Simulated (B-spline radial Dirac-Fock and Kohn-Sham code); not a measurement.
## 2p1/2 emission of Ra⁴⁺

System: radium as Ra⁴⁺, configuration [Xe] 4f14 5d10 6s2 6p4.

Input of the calculation (task.json; shells as n, l, electrons):

```json
{"items": [{
  "Z": 88,
  "q": 4,
  "cfg": [[1, 0, 2], [2, 0, 2], [2, 1, 6], [3, 0, 2], [3, 1, 6], [3, 2, 10], [4, 0, 2], [4, 1, 6], [4, 2, 10], [4, 3, 14], [5, 0, 2], [5, 1, 6], [5, 2, 10], [6, 0, 2], [6, 1, 4]],
  "A": 226,
  "rrms": 5.7211,
  "do": ["binding", "quiet", "decay"],
  "holes": ["K", "L1", "L2", "L3", "M1", "M2", "M3", "M4", "M5", "N1", "N2", "N3", "N4", "N5", "N6", "N7"]
}]}
```

Run with: `python xray_run.py task.json out`

Calculated with an atomic code on a B-spline grid, using independent-particle rates on relativistic LDA orbitals of the hole state (multipoles up to L = 3, Coulomb Auger matrix elements, transition energies from Dirac-Fock).

```
 line  multipole  energy (eV)  rate (s⁻¹)  share (%)
L2-M1         E1      13654.7    1.07e+14       2.08
L2-M3         E2      14692.5    5.05e+12     0.0983
L2-M4         E1      15233.7    3.97e+15       77.3
L2-N1         E1      17268.9    2.87e+13      0.558
L2-N3         E2      17599.4    1.48e+12     0.0287
L2-N4         E1      17842.9    8.59e+14       16.7
L2-N6         E2      18197.3    4.73e+12     0.0919
L2-O1         E1      18227.5    7.07e+12      0.137
L2-O4         E1      18412.9    1.53e+14       2.97
L2-P1         E1      18455.1    1.49e+12     0.0290
```

The listed lines hold 100.0 % of the radiative rate. The radiative width is 3.38 eV in the length form and 3.46 eV in the velocity form; the two differ because the transition energies are not eigenvalue differences of the potential that gave the orbitals.
